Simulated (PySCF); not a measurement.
A mixed set of molecules. Theory: PySCF, TDDFT PBE0/def2-SVPD, vertical, gas phase, core orbitals frozen in the response. Geometries: PBE0-D3(BJ)/def2-SVP; one conformer of each isolated species. Triplets are in the Tamm–Dancoff approximation.

Question: Rank by computed HOMO energy, lowest first.
A. `FC(F)(Cl)CCl`
B. `C(F)(F)(F)CCPCC`
C. `C[Si](C)(C)P`
D. `C/N=C/CC#N`
E. `c1c(N[SiH3])cccn1`

Answer: A (-9.15 eV), D (-7.92 eV), C (-7.04 eV), B (-6.91 eV), E (-6.38 eV).

```tsv
SMILES	HOMO (eV)	S1 (eV)	first f ≥ 0.01 (nm)	α (au)	gap (eV)	S1 mainly
FC(F)(Cl)CCl	-9.15	7.34	150	54.5	8.92	H→L (82%)
C/N=C/CC#N	-7.92	5.08	172	61.9	7.07	H→L (98%)
C[Si](C)(C)P	-7.04	6.25	198	93.2	7.31	H→L (96%)
CCPCCC(F)(F)F	-6.91	6.20	200	90.8	7.26	H→L (92%)
[SiH3]Nc1cccnc1	-6.38	4.71	263	101.6	5.63	H→L (93%)
```

H and L stand for HOMO and LUMO.

- `FC(F)(Cl)CCl`: Löwdin shares by element: HOMO chlorine 82%, carbon 10% or more; LUMO chlorine 57%, carbon 31%.
- `C/N=C/CC#N`: Löwdin shares by element: HOMO nitrogen 59% or more, carbon 23% or more, hydrogen 5% or more; LUMO carbon 41% or more, nitrogen 34% or more, hydrogen 5% or more (atoms not listed hold the other 20%).
- `C[Si](C)(C)P`: Löwdin shares by element: HOMO phosphorus 63%, silicon 12%, carbon 7% or more, hydrogen 6% or more; LUMO carbon 16% or more, silicon 16%, phosphorus 15% (atoms not listed hold the other 53%).
- `CCPCCC(F)(F)F`: Löwdin shares by element: HOMO phosphorus 62%, carbon 23% or more, hydrogen 7% or more; LUMO carbon 22% or more, phosphorus 17%, hydrogen 9% or more (atoms not listed hold the other 52%).
- `[SiH3]Nc1cccnc1`: Löwdin shares by element: HOMO carbon 42% or more, nitrogen 27% or more (atoms not listed hold the other 31%); LUMO carbon 53% or more, nitrogen 22% or more (atoms not listed hold the other 25%).

Time and hardware: 5 timed runs behind this (TDDFT PBE0/def2-SVPD; inputs of 8 to 19 atoms) took 21 s to 2.3 min of wall time each (median 86 s), on one thread of Arm Neoverse V2 or Intel Xeon Platinum 8559C (where recorded). Some hosts were shared, so the times are rough.
